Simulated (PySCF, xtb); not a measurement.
Al(H)2(F)(HNMe2) (C2H9AlFN), SMILES CNC.[F][AlH2] (of its parts, which are bonded in the computed structure), neutral, multiplicity 1.

GFN2-xTB (xtb) at its own geometry gives an orbital gap of 6.64 eV and a dipole moment of 5.70 D.

The structure is a stationary point at PBE0-D3(BJ)/def2-SVP.

Question: What does CAM-B3LYP/def2-TZVP run with PySCF give? (An estimate is asked for; the answer gives what the named calculation found.)

Answer: gap 10.03 eV (levels -8.95 and 1.08 eV), dipole 5.61 D.
